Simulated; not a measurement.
Bk+, configuration [Rn] 5f9 7p1 (not the ground configuration). All-electron calculation, Dirac Kohn-Sham, BLYP, spin-unpolarised, spherical densities, finite nucleus; open shells fill j = l - 1/2 first; Fermi nuclear charge, rms radius 5.82 fm (estimated from 0.836 A^(1/3) + 0.57 fm). Program: a radial shooting solver on a logarithmic mesh with Libxc functionals.

Radial electron density D(r) = 4 pi r^2 rho(r):

```
   r/bohr * D(r) (the largest magnitude, 190, reaches the edge; | marks zero)
0.0005166 |   *
0.0006111 |    *
0.0007171 |     *
0.0008483 |      *
0.0009955 |        *
 0.001178 |          *
 0.001382 |            *
 0.001635 |               *
 0.001918 |                  *
 0.002269 |                     *
 0.002684 |                         *
  0.00315 |                             *
 0.003727 |                                 *
 0.004373 |                                     *
 0.005173 |                                        *
 0.006071 |                                          *
 0.007181 |                                            *
 0.008427 |                                            *
 0.009969 |                                           *
  0.01179 |                                         *
  0.01384 |                                       *
  0.01637 |                                      *
  0.01921 |                                       *
  0.02273 |                                          *
  0.02667 |                                              *
  0.03155 |                                                   *
  0.03702 |                                                      *
  0.04379 |                                                     *
   0.0518 |                                                 *
  0.06079 |                                             *
  0.07191 |                                            *
  0.08439 |                                               *
  0.09983 |                                                    *
   0.1172 |                                                     *
   0.1386 |                                              *
   0.1626 |                                      *
   0.1924 |                                  *
   0.2276 |                                    *
   0.2671 |                                       *
   0.3159 |                                   *
   0.3707 |                          *
   0.4386 |                 *
   0.5146 |             *
   0.6088 |            *
   0.7144 |           *
   0.8451 |         *
   0.9997 |      *
    1.173 |    *
    1.388 |   *
    1.629 |  *
    1.927 | *
    2.261 |*
    2.674 *
    3.138 *
    3.713 *
    4.392 *
    5.154 *
    6.097 *
    7.154 *
    8.463 *
    9.932 *
    11.75 *
```

D(r) has 4 maxima, at r = 0.00797, 0.0388, 0.109, 0.267 bohr, and minima at 0.0168, 0.0685, 0.192 bohr, inside which lie 2.11, 10.83, 30.25 electrons.

Run time: the run behind this took 0.27 s (wall time) on one thread (processor not recorded).
